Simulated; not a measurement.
All-electron atom: Fm VI in [Rn] 5f9 (the NIST ground configuration).

All-electron calculation, scalar-relativistic Kohn-Sham, r2SCAN, spin-unpolarised, spherical densities, finite nucleus; meta-GGA in the generalised Kohn-Sham scheme; Fermi nuclear charge, rms radius 5.89 fm (estimated from 0.836 A^(1/3) + 0.57 fm). Program: a radial shooting solver on a logarithmic mesh with Libxc functionals.

Energy parts (hartree):
| part | energy |
|---|---|
| total | -34691.3852 |
| kinetic | 42391.8314 |
| electron-nucleus | -89057.4938 |
| Hartree | 12522.2014 |
| exchange-correlation | -547.9241 |

Orbitals (lengths in bohr, moments of r in powers of bohr; <r^-3> diverges for s and p1/2):
orbital  occ.  eigenvalue (hartree)  <r^-3>
1s          2             -5247.055       -
2s          2             -1017.423       -
2p          6             -818.2196   68370
3s          2             -266.0556       -
3p          6             -211.6463   17180
3d         10             -170.2707    1749
4s          2             -73.13345       -
4p          6             -55.37480    4724
4d         10             -39.52752   446.2
4f         14             -23.52987   102.7
5s          2             -18.76627       -
5p          6             -13.08834    1210
5d         10              -7.62053   97.64
5f          9              -2.55749   13.44
6s          2              -4.53554       -
6p          6              -3.08030   221.9

The highest occupied level is 5f at -69.593 eV. The density falls to 0.001 e/bohr^3 at r = 3.02 bohr. For comparison, the ionisation energy in NIST's Atomic Spectra Database is 74 eV (theoretical). In exact Kohn-Sham theory the highest level is minus the ionisation energy, but local and semilocal functionals leave it too shallow, through self-interaction and a potential that decays too fast; potentials with the right tail come closer. Summed over all electrons, <r^2> = 41.44 bohr^2, which gives a Langevin (diamagnetic) susceptibility term of -32.8 x 10^-6 cm^3/mol. The electron density at the nucleus is 1.368e+07 e/bohr^3 (large components only).

Beside tabulated values, note that spin-unpolarised runs miss the spin-polarisation part of the exchange energy of open shells, and scalar-relativistic runs lack spin-orbit coupling.

Cost: the run behind this needed 0.15 s on one thread (processor not recorded).
